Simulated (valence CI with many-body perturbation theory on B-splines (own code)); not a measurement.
The numbers below are computed, except where a source is named.
Sg23+: magnetic and hyperfine properties of the levels

Level of theory: valence CI with perturbative core correlation (CI+MBPT): five valence electrons over a frozen Dirac-Fock core [Xe] 4f14 5d10, a basis of 7 s, 7 p, 7 d, 7 f, 4 g, 2 h functions for each j, with the one-electron correlation potential Σ1, the two-electron term Σ2, the three-electron term Σ3, Breit, model QED; selected CI, second order for the rest (own B-spline code, finite nucleus).

No measured spectrum was set against this ion. As an estimate, terms of the open shell hold to a few per cent of their energy, and close levels can change places; configurations with another count of f electrons can be misplaced by thousands of cm⁻¹. Core correlation moves these levels by up to 14000 cm⁻¹, and in measured spectra 5 to 20 % of such shifts remained as error; rates that hang on mixing are uncertain with them. Among the levels kept, up to 380 cm⁻¹ of a level comes from second order outside the variational space, and about a tenth of that is noise between levels of different J, which matters for small intervals. The start configuration was taken from a lighter ion of the sequence.

A/g_I is the dipole constant over the nuclear g factor μ/I (μ in nuclear magnetons, uniformly magnetised nucleus), B/Q the quadrupole constant per barn. Both hold the static response of the core; the bare values leave it out. Large factors of s and p1/2 electrons are usually good to 5 to 10 %; those of open d and f shells near neutrality can be off by tens of per cent, and small factors of p3/2, d and f electrons come from cancelling terms and can be off by a factor of two or in sign, in half-filled shells by more. B is blank for J = 1/2, where it vanishes, and for nearly pure S terms. Energies count from the lowest level.

Levels are named by their leading jj configuration (3d3/2^4 stands for four electrons in 3d with j = 3/2), which in mixed levels can hold well under half, so a name can repeat and another be missing. Letters in brackets count levels of one name in rising energy.

```tsv
Level	E (cm⁻¹)	g	A/g_I (MHz)	A/g_I bare	B/Q (MHz/b)	B/Q bare
(5f5/2^3 6s^2) J=9/2	0.0	0.799	3100	3170	830	700
(5f5/2^3 6s^2) J=3/2	21761	0.775	2810	2800	-424	-373
(5f5/2^3 6s^2) J=5/2	35952	0.781	3190	3120	740	588
(5f5/2^2 5f7/2 6s^2) J=11/2 [a]	36754	0.977	2550	2920	1910	1350
(5f5/2^2 5f7/2 6s^2) J=9/2 [a]	50024	1.006	2530	3120	-1830	-1440
(5f5/2^2 5f7/2 6s^2) J=13/2	55897	1.032	2420	3040	5060	3610
(5f5/2^2 5f7/2 6s^2) J=5/2 [a]	56831	0.979	2510	2770	-3610	-2760
(5f5/2^2 5f7/2 6s^2) J=3/2 [a]	56961	1.334	1460	2630	-1630	-1360
(5f5/2^2 5f7/2 6s^2) J=7/2 [a]	59115	1.004	2540	3090	-4050	-3080
(5f5/2^2 5f7/2 6s^2) J=7/2 [b]	67391	1.068	2260	2680	2150	1480
(5f5/2^2 5f7/2 6s^2) J=15/2	67834	1.055	2330	3080	8870	6320
(5f5/2^2 5f7/2 6s^2) J=1/2	75546	0.263	4940	5440		
(5f5/2^2 5f7/2 6s^2) J=3/2 [b]	75591	1.062	2430	3210	1080	937
(5f5/2^2 5f7/2 6s^2) J=5/2 [b]	75661	1.127	2240	3110	3540	2710
(5f5/2^2 5f7/2 6s^2) J=11/2 [b]	76450	1.058	2280	2870	3440	2280
(5f5/2^2 5f7/2 6s^2) J=9/2 [b]	81567	1.119	2130	2830	3310	2240
(5f5/2^4 6s) J=7/2	84459	0.551	-117000	-112000	-3040	-2240
(5f5/2 5f7/2^2 6s^2) J=13/2 [a]	85776	1.022	2440	2710	4970	3690
(5f5/2^4 6s) J=9/2	95928	0.904	80300	76100	-3250	-2440
(5f5/2 5f7/2^2 6s^2) J=9/2 [a]	96290	1.074	2320	2950	-2570	-1870
(5f5/2 5f7/2^2 6s^2) J=15/2	98809	1.073	2260	2770	7760	5590
(5f5/2 5f7/2^2 6s^2) J=7/2 [a]	98815	1.063	2260	2570	-3420	-2550
(5f5/2 5f7/2^2 6s^2) J=11/2 [a]	100990	1.079	2210	2590	1380	872
(5f5/2 5f7/2^2 6s^2) J=3/2 [a]	102420	1.255	1690	2080	-674	-415
(5f5/2^4 6s) J=3/2	107190	0.583	-192000	-182000	2560	1980
(5f5/2 5f7/2^2 6s^2) J=5/2 [a]	109660	1.182	2100	2750	-4110	-3090
(5f5/2^2 5f7/2 6s^2) J=7/2 [c]	110980	1.325	1530	2790	7000	5000
(5f5/2^4 6s) J=5/2	111060	1.183	193000	184000	3150	2420
(5f5/2 5f7/2^2 6s^2) J=9/2 [b]	111830	1.060	2300	2530	3200	2360
(5f5/2 5f7/2^2 6s^2) J=1/2	114850	0.395	6000	5750		
(5f5/2 5f7/2^2 6s^2) J=11/2 [b]	115290	1.110	2190	2900	1030	677
(5f5/2 5f7/2^2 6s^2) J=13/2 [b]	119080	1.058	2380	2930	5000	3780
(5f5/2^3 5f7/2 6s) J=11/2 [a]	119220	1.039	55700	53300	-1980	-1590
(5f5/2 5f7/2^2 6s^2) J=3/2 [b]	121420	1.010	2290	2740	3580	2570
(5f5/2 5f7/2^2 6s^2) J=17/2	122440	1.057	2310	2800	13500	9960
(5f5/2^3 5f7/2 6s) J=9/2 [a]	124580	0.958	-4340	-3580	-2940	-2250
(5f5/2 5f7/2^2 6s^2) J=5/2 [b]	126620	0.999	2690	3370	-307	-156
(5f5/2^3 5f7/2 6s) J=1/2	127750	-0.447	-356000	-340000		
(5f5/2^3 5f7/2 6s) J=7/2 [a]	131480	0.979	-39500	-36500	-3820	-2860
(5f5/2^3 5f7/2 6s) J=13/2	132400	1.080	40300	39100	46.1	-195
```

Timing: the calculation behind this took 27 min (wall time) on one thread of Arm Neoverse V1. The host was shared with other jobs, which can slow a run.
